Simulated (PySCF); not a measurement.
F2GaH3O, neutral, multiplicity 1. Atoms are numbered in the order given.

```xyz
7

Ga    -0.3271    -0.3448     0.0000
H     -1.7854    -0.8555     0.0000
F      0.6881    -0.3482     1.4594
F      0.6881    -0.3482    -1.4594
O     -0.1618     1.7570     0.0000
H      0.4166     1.8777     0.7753
H      0.4166     1.8777    -0.7753
```
Charge 0, spin multiplicity 1.

The structure is a stationary point at B3LYP-D3(BJ)/def2-SVP.

These are B3LYP-D3(BJ)/def2-SVP (PySCF 2.14.0) values and carry that method's errors.

Frequencies are harmonic and unscaled.

Computed vibrational spectrum:
```
mode  ν (cm⁻¹)  IR (km/mol)  Raman (Å⁴/amu)  depolarisation  moving atoms (share of kinetic energy)
----  --------  -----------  --------------  --------------  --------------------------------------
1           96          0.0             0.0               –                  F 45 %, O 33 %, H 16 %
2          172         65.4             0.5            0.75         F 53 %, O 21 %, H 13 %, Ga 13 %
3          203         39.8             0.7            0.75                         F 75 %, Ga 21 %
4          315         68.1             1.8            0.75                                  H 97 %
5          332         30.3             0.3            0.04                         O 70 %, Ga 22 %
6          538         37.7             8.5            0.72                                  H 90 %
7          569         88.8            10.5            0.75                                  H 88 %
8          629        266.4             3.3            0.18                  H 61 %, F 24 %, O 14 %
9          660          0.0             6.3            0.75                          H 51 %, F 41 %
10         669        139.8             3.7            0.08                 F 61 %, H 22 %, Ga 15 %
11         709         89.4             0.8            0.75                 H 44 %, F 33 %, Ga 20 %
12        1616         77.2             3.9            0.73                                  H 93 %
13        2061         81.7           127.1            0.17                                  H 99 %
14        3703         67.9            56.6            0.06                                  H 96 %
15        3785        167.0            20.9            0.75                                  H 93 %
```
